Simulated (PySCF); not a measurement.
Isomers of C7H12Si, one GFN2-xTB conformer each. Single-point energies are computed at PBE0/pcSseg-1 (PySCF, gas phase, no added dispersion term), electronic only.

Problem. Rank them by PBE0/pcSseg-1 energy, lowest first (kcal/mol).
A. `[CH3:1][CH2:2][CH2:3][SiH:4]1[CH:5]=[CH:6][CH:7]=[CH:8]1` with C1–C2–C3–Si4 179°, C2–C3–Si4–C5 -70°
B. `[CH3:1][CH2:2][C:3]#[C:4][SiH:5]1[CH2:6][CH2:7][CH2:8]1` with C4–Si5–C6–C7 120°, Si5–C6–C7–C8 -9°, C6–C7–C8–Si5 9°, C4–Si5–C8–C7 -120°
C. `[CH2:1]=[CH:2]/[CH:3]=[CH:4]\[C:5](=[CH2:6])[CH2:7][SiH3:8]` with C1–C2–C3–C4 172°, C3–C4–C5–C6 -43°, C4–C5–C7–Si8 82°
D. `[CH2:1]=[C:2]([CH3:3])[SiH:4]1[CH2:5][CH:6]=[CH:7][CH2:8]1` with C1–C2–Si4–C5 128°
E. `[CH2:1]=[CH:2][C:3]1([CH:4]=[CH2:5])[SiH2:6][C@H:7]1[CH3:8]` with C1–C2–C3–C4 -114°, C2–C3–C4–C5 18°
F. `[CH3:1][CH2:2][CH2:3][C:4]1=[CH:5][SiH2:6][CH:7]=[CH:8]1` with C1–C2–C3–C4 180°, C2–C3–C4–C5 106°
G. `[CH2:1]=[CH:2][CH2:3][C:4]1=[CH:5][CH2:6][SiH2:7][CH2:8]1` with C1–C2–C3–C4 -119°, C2–C3–C4–C5 -109°
H. `[SiH3:1][CH2:2][C:3]1=[CH:4][CH2:5][CH2:6][CH:7]=[CH:8]1` with Si1–C2–C3–C4 102°, C3–C4–C5–C6 32°, C4–C5–C6–C7 -44°, C5–C6–C7–C8 31°, C2–C3–C8–C7 164°

Solution. D (0.0), A (1.2), F (4.8), H (5.1), G (5.7), B (23.4), C (28.6), E (42.8).

As drawn, the highest has a three-membered ring, which the lowest lacks. Neighbours under 2.5 kcal/mol apart (C=C(C)[SiH]1CC=CC1 and CCC[SiH]1C=CC=C1; CCCC1=C[SiH2]C=C1 and [SiH3]CC1=CCCC=C1; [SiH3]CC1=CCCC=C1 and C=CCC1=CC[SiH2]C1) can change places with a better method, another conformer or zero-point energy. GFN2-xTB itself gives, in the same order: 23.2, 25.1, 13.8, 0.0, 15.0, 36.7, 31.4, 49.2. GFN2-xTB puts [SiH3]CC1=CCCC=C1 lowest instead; measured from each level's own lowest isomer, the values differ by up to 23.9 kcal/mol (CCC[SiH]1C=CC=C1: 25.1 against 1.2).

Problem. Which frontier levels, dipoles and rotational constants go with these structures?

Solution. 
```csv
SMILES,"HOMO (eV, PBE0/pcSseg-1)",LUMO (eV),dipole (D),"A, B, C (MHz)"
C=C(C)[SiH]1CC=CC1,-7.00,-0.05,0.48,"3154, 1107, 1099"
CCC[SiH]1C=CC=C1,-6.57,-1.38,0.68,"4291, 844.4, 780.3"
CCCC1=C[SiH2]C=C1,-6.50,-1.31,0.72,"4800, 812.1, 745.6"
[SiH3]CC1=CCCC=C1,-6.02,-0.63,0.54,"3441, 1003, 908.8"
C=CCC1=CC[SiH2]C1,-6.86,0.15,0.19,"3717, 946.2, 818.1"
CCC#C[SiH]1CCC1,-7.33,-0.06,1.36,"4277, 650.3, 626.5"
C=C/C=C\C(=C)C[SiH3],-6.33,-1.17,0.39,"4966, 690.0, 641.6"
C=CC1(C=C)[SiH2][C@H]1C,-6.25,-0.12,0.79,"2009, 1432, 1255"
```

Run times: 8 timed runs behind this (PBE0/pcSseg-1 NMR shielding; inputs of 20 atoms) took 26 s to 2.2 min of wall time each (median 38 s), on one thread of various AMD EPYC and Arm Neoverse processors (where recorded). Some hosts were shared with other jobs.
